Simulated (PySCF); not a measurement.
SiGeH5NClOF

The system: SiGeH5NClOF, a small molecule; neutral, singlet. The structure, one conformer, was relaxed in the gas phase by PBE0-D3(BJ)/def2-SVP. No frequency run checks that it is a minimum.

SMILES: [OH][Ge]([F])([Cl])[NH][SiH3]

Coordinates in Å:
```
Ge1     0.912   -0.169   -1.055
N2     -0.590    0.466   -0.295
Si3    -0.954    0.491    1.417
O4      1.148   -1.883   -0.806
F5      0.730    0.179   -2.739
Cl6     2.713    0.742   -0.389
H7     -1.101    1.098   -0.907
H8     -0.720    1.829    2.040
H9     -0.055   -0.518    2.046
H10    -2.382    0.116    1.640
H11     0.332   -2.380   -0.942
```

Shieldings: GIAO PBE0/pcSseg-1. Shifts are against computed references at the same level: H TMS (σ 31.27 ppm), Si TMS (σ 352.0 ppm). Core levels by delta-SCF with SCAN, pcX-2 on the ionised atom and pcseg-1 elsewhere, spin-free X2C (2p3/2 is the spin-free 2p value less a third of a first-order spin-orbit splitting); from the vacuum level, for chosen atoms.

(1) Give the NMR and core-level values of the distinct atoms.

(2) By CAM-B3LYP/def2-SVPD (TDDFT singlets, Tamm-Dancoff triplets, ionisation by delta-SCF), where does absorption start, and what does vertical ionisation take?

Results:

(1) 
```tsv
atoms	bonded to	σ (ppm)	δ (ppm)	core level (eV)
Ge1	1 Cl + 1 F + 1 N + 1 O	1295.4	-	-
N2	1 Ge + 1 Si + 1 H	235.4	-	1s 405.01
Si3	1 N + 3 H	402.9	-50.9	2p3/2 107.61
O4	1 Ge + 1 H	263.7	-	1s 538.96
F5	1 Ge	309.2	-	1s 691.80
Cl6	1 Ge	888.0	-	2p3/2 206.15
H7	1 N	30.66	0.60	-
H8 H9 H10	1 Si	26.53	4.74	-
H11	1 O	29.60	1.67	-
```

Values are those of this one static structure, with the three H of a rotating XH3 group averaged; atoms that internal rotation interchanges would show their mean in an NMR spectrum.

(2) The lowest singlet lies at 6.30 eV (f 0.034), the strongest of the first 6 at 7.87 eV (f 0.073), the lowest triplet at 5.84 eV; vertical ionisation takes 10.44 eV.

Shieldings and excitations lack spin-orbit coupling, which matters at and next to atoms heavier than Zn.

Time and hardware: 3 timed runs behind this (inputs of 11 atoms) took 29 s to 2.1 min of wall time each, on one thread of Arm Neoverse V1. Among them: PBE0/pcSseg-1 NMR shielding, 29 s; TDDFT CAM-B3LYP/def2-SVPD, 2.1 min. The times give a sense of scale, and aren't a controlled comparison. The hosts were shared, so the times are rough.
